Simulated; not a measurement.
Species: Si4+. Configuration: [He] 2s2 2p5 3d1 (not the ground configuration).

All-electron calculation, non-relativistic Kohn-Sham, PBE, spin-polarised, spherical densities, point nucleus; open shells are filled with parallel spins first. Program: a radial shooting solver on a logarithmic mesh with Libxc functionals.

Energy parts (eV):
| part | energy |
|---|---|
| total | -7640.350 |
| kinetic | 7631.721 |
| electron-nucleus | -17493.699 |
| Hartree | 2723.505 |
| exchange-correlation | -501.877 |

Orbitals (lengths in bohr, moments of r in powers of bohr; r(90%) holds 90 % of the orbital's charge):
| orbital | occ. | eigenvalue (eV) | <1/r> | <r^2> | r(90%) |
|---|---|---|---|---|---|
| 1s up | 1 | -1871.237 | 13.57 | 0.01676 | 0.199 |
| 1s down | 1 | -1869.618 | 13.58 | 0.01673 | 0.199 |
| 2s up | 1 | -215.0237 | 2.660 | 0.3596 | 0.861 |
| 2s down | 1 | -211.4792 | 2.650 | 0.3617 | 0.864 |
| 2p up | 3 | -173.3850 | 2.569 | 0.3211 | 0.844 |
| 2p down | 2 | -169.5320 | 2.559 | 0.3244 | 0.848 |
| 3s up | 0 | -57.9740 | 0.8428 | 3.106 | 2.43 |
| 3p up | 0 | -48.3206 | 0.7740 | 3.559 | 2.62 |
| 3d up | 1 | -35.2772 | 0.6314 | 4.213 | 2.93 |

The highest occupied level is 3d up at -35.277 eV. The configuration is held as typed, so some empty levels lie below it. Summed over all electrons, <r^2> = 6.580 bohr^2, which gives a Langevin (diamagnetic) susceptibility term of -5.21 x 10^-6 cm^3/mol. The electron density at the nucleus is 1770 e/bohr^3.

Time and hardware: the run behind this took 0.1 s (wall time) on one thread (processor not recorded).
